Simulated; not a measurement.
Species: Np78+. Configuration: [Ne] 3s2 3p3.

All-electron calculation, Dirac Kohn-Sham, PBE, spin-unpolarised, spherical densities, finite nucleus; open shells fill j = l - 1/2 first; Fermi nuclear charge, rms radius 5.7436 fm. Program: a radial shooting solver on a logarithmic mesh with Libxc functionals.

Energy parts (hartree):
part                       energy
total                 -20812.5516
kinetic                27118.3412
electron-nucleus      -49354.7895
Hartree                 1648.3939
exchange-correlation    -224.4971

Orbitals (lengths in bohr, moments of r in powers of bohr; r(max) is where P^2 peaks; r(90%) holds 90 % of the orbital's charge):
| orbital | occ. | eigenvalue (hartree) | <r^4> | r(90%) | r(max) | <r> |
|---|---|---|---|---|---|---|
| 1s1/2 | 2 | -4633.715 | 1.849e-07 | 0.0249 | 0.007971 | 0.01344 |
| 2s1/2 | 2 | -1078.012 | 0.00002379 | 0.0871 | 0.04755 | 0.05508 |
| 2p1/2 | 2 | -1053.238 | 0.00001345 | 0.0753 | 0.03378 | 0.04447 |
| 2p3/2 | 4 | -901.6613 | 0.00002534 | 0.0884 | 0.04270 | 0.05453 |
| 3s1/2 | 2 | -432.3605 | 0.0006645 | 0.199 | 0.1294 | 0.1356 |
| 3p1/2 | 2 | -423.1912 | 0.0005403 | 0.190 | 0.1190 | 0.1261 |
| 3p3/2 | 1 | -382.0891 | 0.0008159 | 0.210 | 0.1346 | 0.1413 |

The highest occupied level is 3p3/2 at -10397.2 eV. The density falls to 0.001 e/bohr^3 at r = 0.43 bohr. The electron density at the nucleus is 6.729e+06 e/bohr^3.

Run time: the calculation behind this needed 0.05 s of wall time on one thread (processor not recorded).
